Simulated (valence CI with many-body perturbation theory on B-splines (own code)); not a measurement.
## Cn¹⁰⁷⁺: E2, M1, M2 decay

Method: valence CI with perturbative core correlation (CI+MBPT): three valence electrons over a frozen Dirac-Fock core [He], a basis of 11 s, 11 p, 9 d, 7 f, 5 g, 2 h, 1 i functions for each j, with the one-electron correlation potential Σ1 (screened to all orders), the two-electron term Σ2, the three-electron term Σ3, Breit, model QED; selected single and double excitations, second order for the rest (own B-spline code, finite nucleus).

No measured spectrum was set against this ion. As an estimate, large intervals hold to a few tenths of a per cent, small ones and those within an open d or f shell to about a per cent. The start configuration was taken from a lighter ion of the sequence.

Lines 1 to 44 of 44 in falling wavelength, among levels below 44750 eV, chosen from the decays that carry over 1 % of a level's rate. Wavelengths and rates use the calculated energies. Electric multipoles are in the length gauge, E1 and E2 with the static RPA response of the core. S is in atomic units (e²a₀⁴ for E2 and M2, e²a₀⁶ for E3), for M1 in squared Bohr magnetons. Weak lines are less certain than strong ones. Lines between different terms over intervals too small for the method are left out, as are lines whose strength nearly cancels. The highest levels of a list are the least certain.

Levels are named by their leading jj configuration (3d3/2^4 stands for four electrons in 3d with j = 3/2), which in mixed levels can hold well under half, so a name can repeat and another be missing. Letters in brackets count levels of one name in rising energy.

| λ vac (nm) | Upper | Lower | Type | A (s⁻¹) | S (a.u.) |
| --- | --- | --- | --- | --- | --- |
| 0.1102 | (2s 2p1/2 2p3/2) J=3/2 [a] | (2s 2p1/2^2) J=1/2 | M1 | 6.46e+12 | 1.28e+00 |
| 0.1098 | (2s 2p1/2 2p3/2) J=5/2 | (2s 2p1/2^2) J=1/2 | E2 | 2.66e+11 | 2.27e-06 |
| 0.1083 | (2s^2 2p3/2) J=3/2 | (2s^2 2p1/2) J=1/2 | M1 | 5.55e+12 | 1.05e+00 |
| 0.1083 | (2s^2 2p3/2) J=3/2 | (2s^2 2p1/2) J=1/2 | E2 | 3.43e+11 | 1.83e-06 |
| 0.1083 | (2s 2p3/2^2) J=5/2 | (2s 2p1/2 2p3/2) J=5/2 | M1 | 5.31e+12 | 1.50e+00 |
| 0.1080 | (2s 2p3/2^2) J=5/2 | (2s 2p1/2 2p3/2) J=3/2 [a] | M1 | 4.12e+12 | 1.15e+00 |
| 0.1051 | (2s 2p1/2 2p3/2) J=5/2 | (2s^2 2p1/2) J=1/2 | M2 | 7.03e+10 | 4.84e-07 |
| 0.1035 | (2p1/2^2 4f5/2) J=5/2 | (2p1/2^2 3p1/2) J=1/2 | E2 | 2.30e+13 | 1.46e-04 |
| 0.1031 | (2s 2p1/2 4f5/2) J=7/2 | (2s 2p1/2 3p1/2) J=3/2 | E2 | 2.33e+13 | 1.94e-04 |
| 0.06300 | (2s 2p1/2 3p1/2) J=1/2 [a] | (2s 2p1/2 2p3/2) J=3/2 [a] | E2 | 2.25e+13 | 3.99e-06 |
| 0.06283 | (2s^2 3p1/2) J=1/2 | (2s^2 2p3/2) J=3/2 | E2 | 2.89e+13 | 5.05e-06 |
| 0.06283 | (2s^2 3p1/2) J=1/2 | (2s^2 2p3/2) J=3/2 | M1 | 5.34e+12 | 9.82e-02 |
| 0.05405 | (2s 2p1/2 3p3/2) J=5/2 | (2s 2p1/2 2p3/2) J=3/2 [b] | E2 | 4.91e+12 | 1.21e-06 |
| 0.05399 | (2p1/2^2 3p3/2) J=3/2 | (2p1/2^2 2p3/2) J=3/2 | E2 | 1.87e+13 | 3.06e-06 |
| 0.05369 | (2s 2p1/2 3p3/2) J=5/2 | (2s 2p1/2 2p3/2) J=5/2 | E2 | 1.07e+13 | 2.56e-06 |
| 0.05368 | (2s 2p1/2 3p3/2) J=3/2 [a] | (2s 2p1/2 2p3/2) J=3/2 [a] | E2 | 1.38e+13 | 2.20e-06 |
| 0.05363 | (2s^2 3p3/2) J=3/2 | (2s^2 2p3/2) J=3/2 | E2 | 1.92e+13 | 3.05e-06 |
| 0.05361 | (2s 2p1/2 3p3/2) J=5/2 | (2s 2p1/2 2p3/2) J=3/2 [a] | E2 | 2.11e+12 | 5.02e-07 |
| 0.03919 | (2s 2p1/2 4f7/2) J=7/2 [a] | (2s 2p1/2 2p3/2) J=3/2 [b] | E2 | 2.21e+13 | 1.46e-06 |
| 0.03914 | (2s 2p1/2 4f7/2) J=5/2 | (2s 2p1/2 2p3/2) J=1/2 | E2 | 5.60e+13 | 2.76e-06 |
| 0.03914 | (2s 2p1/2 4f7/2) J=7/2 [b] | (2s 2p1/2 2p3/2) J=3/2 [b] | E2 | 4.76e+13 | 3.12e-06 |
| 0.03914 | (2p1/2^2 4f7/2) J=7/2 | (2p1/2^2 2p3/2) J=3/2 | E2 | 8.43e+13 | 5.53e-06 |
| 0.03896 | (2s 2p1/2 4f7/2) J=7/2 [a] | (2s 2p1/2 2p3/2) J=3/2 [a] | E2 | 6.30e+13 | 4.04e-06 |
| 0.03895 | (2s 2p1/2 4f7/2) J=9/2 | (2s 2p1/2 2p3/2) J=5/2 | E2 | 8.56e+13 | 6.85e-06 |
| 0.03891 | (2s^2 4f7/2) J=7/2 | (2s^2 2p3/2) J=3/2 | E2 | 8.55e+13 | 5.45e-06 |
| 0.03610 | (2s 2p1/2 3p3/2) J=3/2 [a] | (2s 2p1/2^2) J=1/2 | E2 | 8.45e+12 | 1.85e-07 |
| 0.03606 | (2s 2p1/2 3p3/2) J=5/2 | (2s 2p1/2^2) J=1/2 | E2 | 1.85e+13 | 6.05e-07 |
| 0.03587 | (2s^2 3p3/2) J=3/2 | (2s^2 2p1/2) J=1/2 | E2 | 2.43e+13 | 5.16e-07 |
| 0.03587 | (2s^2 3p3/2) J=3/2 | (2s^2 2p1/2) J=1/2 | M1 | 3.87e+12 | 2.65e-02 |
| 0.03550 | (2s 2p1/2 3d3/2) J=3/2 [a] | (2s^2 2p1/2) J=1/2 | E2 | 5.80e+13 | 1.17e-06 |
| 0.03546 | (2s 2p1/2 3d3/2) J=5/2 | (2s^2 2p1/2) J=1/2 | E2 | 1.66e+14 | 4.99e-06 |
| 0.03544 | (2p1/2^2 3d3/2) J=3/2 | (2s 2p1/2^2) J=1/2 | E2 | 2.15e+14 | 4.29e-06 |
| 0.03475 | (2s 2p1/2 3d5/2) J=5/2 [b] | (2s^2 2p1/2) J=1/2 | E2 | 2.22e+14 | 6.04e-06 |
| 0.03475 | (2p1/2^2 3d5/2) J=5/2 | (2s 2p1/2^2) J=1/2 | E2 | 2.13e+14 | 5.78e-06 |
| 0.03474 | (2s 2p1/2 3d5/2) J=3/2 | (2s^2 2p1/2) J=1/2 | E2 | 2.65e+14 | 4.80e-06 |
| 0.02895 | (2s^2 4p3/2) J=3/2 | (2s^2 2p1/2) J=1/2 | E2 | 9.94e+12 | 7.22e-08 |
| 0.02887 | (2s 2p1/2 4f5/2) J=5/2 [a] | (2s 2p1/2^2) J=1/2 | E2 | 3.34e+13 | 3.59e-07 |
| 0.02884 | (2s 2p1/2 4f5/2) J=5/2 [b] | (2s 2p1/2^2) J=1/2 | E2 | 4.41e+13 | 4.72e-07 |
| 0.02884 | (2s 2p1/2 4f5/2) J=3/2 | (2s 2p1/2^2) J=1/2 | E2 | 7.63e+13 | 5.44e-07 |
| 0.02872 | (2s 2p1/2 4d3/2) J=5/2 | (2s^2 2p1/2) J=1/2 | E2 | 1.00e+14 | 1.05e-06 |
| 0.02871 | (2p1/2^2 4d3/2) J=3/2 | (2s 2p1/2^2) J=1/2 | E2 | 5.44e+13 | 3.79e-07 |
| 0.02852 | (2s 2p1/2 4d5/2) J=5/2 [b] | (2s^2 2p1/2) J=1/2 | E2 | 5.57e+13 | 5.63e-07 |
| 0.02851 | (2s 2p1/2 4d5/2) J=3/2 | (2s^2 2p1/2) J=1/2 | E2 | 7.85e+13 | 5.29e-07 |
| 0.02851 | (2p1/2^2 4d5/2) J=5/2 | (2s 2p1/2^2) J=1/2 | E2 | 6.30e+13 | 6.36e-07 |

Cost: the run behind this took 3.2 min of wall time on one thread of Intel Xeon Platinum 8259CL (Skylake/Cascade Lake). The host was shared with other jobs, which can slow a run.
